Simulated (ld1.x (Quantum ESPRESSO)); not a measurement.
## How hard is this americium PAW potential?

Am, PAW, made with ld1.x (Quantum ESPRESSO) 7.5 (LDA (PZ), scalar-relativistic). Core [Xe] 4f14 5d10, reference 5f7 6s2 6p6 6d0 7s2 7p0. Waves: 6s (bound): rcut 1.80, rcutus 1.95 bohr; 7s (bound): rcut 1.80, rcutus 1.95 bohr; 6p (bound): rcut 3.00, rcutus 3.55 bohr; 7p (bound, empty): rcut 3.00, rcutus 3.55 bohr; 6d (bound, empty): rcut 3.60, rcutus 4.05 bohr; 6d channel at 1.45 Ry: rcut 3.60, rcutus 4.05 bohr; 5f (bound): rcut 0.90, rcutus 0.95 bohr; 5f channel at 0.55 Ry: rcut 0.90, rcutus 0.95 bohr. Local part: all-electron potential smoothed inside 3.75 bohr (lloc = -1). Core correction: a·sin(br)/r model core, default radius (core density twice the valence density). Augmentation charge: BESSEL, radius 0.80 bohr.

The pseudo-atom Hamiltonian at the reference potential is diagonalised in spherical Bessel functions j_l(qr) that vanish at 20 bohr, with q² up to the cutoff. All-electron valence levels (Ry): 6s -3.7535, 7s -0.2994, 6p -1.6924, 7p -0.0736, 6d -0.0995, 5f -0.1973.

Q: How do the lowest levels (Ry) of each channel move with the cutoff, and are there ghosts?

A:

```tsv
cutoff (Ry)	s #1	s #2	p #1	p #2	d #1	d #2	f #1	f #2	Σ f·Δε (mRy)
8	-3.6925	-0.2893	-1.6922	-0.0592	-0.0994	0.0584	0.0986	0.2066	2215.5
21	-3.7532	-0.2993	-1.6924	-0.0734	-0.0995	0.0584	0.0986	0.2060	2072.4
50	-3.7535	-0.2994	-1.6924	-0.0735	-0.0995	0.0584	0.0984	0.2039	2070.7
90	-3.7535	-0.2994	-1.6924	-0.0735	-0.0995	0.0584	-0.0675	0.0993	909.1
180	-3.7535	-0.2994	-1.6924	-0.0735	-0.0995	0.0584	-0.1965	0.0990	6.4
350	-3.7535	-0.2994	-1.6924	-0.0735	-0.0995	0.0584	-0.1973	0.0990	0.3
400	-3.7535	-0.2994	-1.6924	-0.0735	-0.0995	0.0584	-0.1974	0.0990	0.0
```

Result: no extra level below or beside the all-electron valence levels (s, p, d, f tested); 10 mRy is reached at 160 Ry and 1 mRy at 260 Ry.

Test run stopped at test 2 of 9 (negative rho).

The calculation behind this needed 2 s (wall time) on one thread (processor not recorded).
